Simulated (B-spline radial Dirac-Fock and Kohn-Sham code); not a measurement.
# Form factor and incoherent scattering function of Eu²¹⁺

System: the Eu²¹⁺ ion, configuration 1s2 2s2 2p6 3s2 3p6 3d10 4s2 4p6 4d6.

Input file task.json (cfg lists n, l and occupation; rrms is the nuclear radius in fm):

```json
{"items": [{
  "Z": 63,
  "q": 21,
  "cfg": [[1, 0, 2], [2, 0, 2], [2, 1, 6], [3, 0, 2], [3, 1, 6], [3, 2, 10], [4, 0, 2], [4, 1, 6], [4, 2, 6]],
  "A": 153,
  "rrms": 5.1115,
  "do": ["scatter"],
  "s": [0.0, 0.05, 0.06, 0.08, 0.1, 0.13, 0.16, 0.2, 0.25, 0.31, 0.4, 0.5, 0.63, 0.79, 0.99, 1.24, 1.57, 1.97, 2.48, 3.11, 3.92, 4.93, 6.2],
  "pz": [0, 0.1, 0.14, 0.2, 0.28, 0.4, 0.56, 0.79, 1.1, 1.6, 2.2, 3.1, 4.4, 6.3, 8.8, 12.0, 18.0, 25.0, 35.0, 50.0, 70.0],
  "hv_scatter": [8047.8, 10000, 17479.3, 30000, 50000, 100000, 500000, 1000000]
}]}
```

Command: `python xray_run.py task.json out`

Level of theory: Dirac-Fock densities; a radial finite-basis atomic code. f₀ is the Fourier transform of the spherical electron density, S the Waller-Hartree incoherent function, and s = sin θ/λ. The electron scattering factor follows from the Mott-Bethe formula f_e = 0.023934 Å⁻¹·(Z − f₀)/s².

```csv
s (Å⁻¹),f₀,S,f_e (Å)
0,42.000,0.000,–
0.05,41.885,0.100,202.144
0.06,41.835,0.144,140.712
0.08,41.708,0.255,79.627
0.1,41.545,0.396,51.351
0.13,41.235,0.661,30.823
0.16,40.852,0.989,20.707
0.2,40.230,1.511,13.624
0.25,39.293,2.283,9.078
0.31,37.967,3.346,6.235
0.4,35.667,5.114,4.089
0.5,32.863,7.167,2.885
0.63,29.172,9.770,2.040
0.79,25.052,12.716,1.455
0.99,21.002,15.978,1.026
1.24,17.552,19.430,0.707
1.57,14.511,22.963,0.471
1.97,11.537,26.136,0.317
2.48,8.442,29.229,0.212
3.11,6.143,32.093,0.141
3.92,4.842,34.707,0.091
4.93,3.885,36.905,0.058
6.2,2.821,38.618,0.037
```

f₀ starts at the number of electrons, 42, and has fallen to half at s ≈ 0.99 Å⁻¹. The sum of ⟨r²⟩ over the electrons is 6.239 bohr². For an ion f_e diverges as s goes to zero, because of the net charge.

Values without a named source are computed, but for edge energies of neutral atoms, which are taken from tables.
